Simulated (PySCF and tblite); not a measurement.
Results of a calculation; reference values are marked as such.
C₇H₇N, numbered as in [CH2:1]=[CH:2][c:3]1[cH:4][cH:5][cH:6][cH:7][n:8]1.

The ensemble was built from 60 distance-geometry starts (ETKDG and KDG, MMFF94s, GFN2-xTB) and rests on GFN2-xTB geometries. Energies: PBE0-D3(BJ)/def2-SVP (IEF-PCM, chloroform), with GFN2-xTB thermal terms (modes under about 100 cm⁻¹ blended into free rotors). Symmetry numbers and mirror images are counted. Conformers within 3 kcal/mol (GFN2-xTB free energy) were kept, 10 at most. Couplings: B3LYP/6-31G* with pcJ-1 on H (gas phase; spin-dipole term only for pairs with B, N, F, Si or P). Couplings are for ¹H. H–H couplings come out 0.1 to 0.9 Hz lower than with pcJ-1 on all atoms. Of two unlike H on one atom, a is the less shielded (WP04/pcSseg-1 (IEF-PCM, chloroform)). Codes: tblite and PySCF.

Torsions listed: C1–C2–C3–N8.

```tsv
conformer	shape	weight %
1	0°	81.9
2	180°	18.1
```

Question: Give the couplings in each conformer and the averages at 298.15 K (pairs that fast motion interchanges averaged).

Answer: 
```csv
coupling,pairs,1,2,average (Hz)
"²J(H1a,H1b)",1,0.6,-1.2,0.3
"³J(H1a,H2)",1,16.4,18.0,16.7
"³J(H1b,H2)",1,11.4,12.7,11.6
"³J(H4,H5)",1,8.6,9.0,8.7
"³J(H5,H6)",1,8.3,8.2,8.3
"³J(H6,H7)",1,5.3,5.3,5.3
```

Cost: the calculation behind this (15 atoms in its input) took 80 s of wall time on one thread of Intel Xeon 6975P-C. The host was shared, so the time is rough.
